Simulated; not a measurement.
Reactions of H5OSbSi, SMILES `[SiH3][O][SbH2]`.

Computed with an electronic-structure code on PBE0-D4/def2-TZVP structures; ΔE is electronic, products minus reactants. CBS: MP2 limit from def2 TZ/QZ plus the TZ coupled-cluster correction, frozen cores. This one scheme is used for every species, atoms too. DFT in def2-TZVPP. B3LYP here is the variant with VWN-RPA as its local correlation; programs differ in this. Open shells (•) are unrestricted, without spin–orbit coupling. Spin–orbit coupling would lower the free atoms: a little for O, Si. Elements past krypton have def2 core potentials. Bonds to Ga, Ge, Sb are less sure, by a few kJ/mol each and by 10 to 20 or more in all where they break to atoms, as the def2 sets lack core-valence functions. Scalar relativity is left out up to krypton. One conformer a species, not always the lowest.

```csv
reaction,CCSD(T)/CBS(def2) (kJ/mol)
`[SiH3][O][SbH2]` → `[OH][SbH2]` + `[SiH2]`,335
`[SiH3][O][SbH2]` + `BO` → `O[BH][SbH2]` + `O[SiH3]`,3
`[SiH3][O][SbH2]` + `N[SiH](O)F` → `N[SiH](F)[O][SbH2]` + `O[SiH3]`,-4
`[SiH3][O][SbH2]` + `N[SiH3]` → `[SiH3][NH][SbH2]` + `O[SiH3]`,?
`[SiH3][O][SbH2]` + `CCN` → `CC[NH][SbH2]` + `O[SiH3]`,22
`[SiH3][O][SbH2]` + `FBO[SiH3]` → `FBO[SiH2][SiH3]` + `[OH][SbH2]`,102
`[SiH3][O][SbH2]` → 5 H• + O• + Sb• + Si•,?
`[SiH3][O][SbH2]` + `C=NCO` → `C=NC[O][SbH2]` + `O[SiH3]`,?
`[SiH3][O][SbH2]` + `[GaH2][GeH3]` → `[SiH3][GeH2][GaH2]` + `[OH][SbH2]`,71
`[SiH3][O][SbH2]` + `CC#CS` → `CC#CS[SiH3]` + `[OH][SbH2]`,39
```

Fill in the missing values. (Estimate.)

Computed: `[SiH3][O][SbH2]` + `N[SiH3]` → `[SiH3][NH][SbH2]` + `O[SiH3]`: +15.8 kJ/mol; `[SiH3][O][SbH2]` → 5 H• + O• + Sb• + Si•: +2302.4 kJ/mol; `[SiH3][O][SbH2]` + `C=NCO` → `C=NC[O][SbH2]` + `O[SiH3]`: +4.2 kJ/mol.

Largest T1 diagnostic: 0.015, for `O[BH][SbH2]`.

Wall-clock times of runs on species here (3 to 12 atoms): PBE0-D4/def2-TZVPP single point (20 runs), 0.25 to 4.8 s each on 2 to 4 threads; PBE0-D4/def2-TZVP vibrational analysis (16 runs), 0.9 s to 3.2 min each on 2 to 4 threads, plus one NVIDIA H100 GPU for one of the runs. They ran on various AMD EPYC and Arm Neoverse processors (where recorded). Some hosts and some GPUs were shared, so the times are rough. The program was a development build.
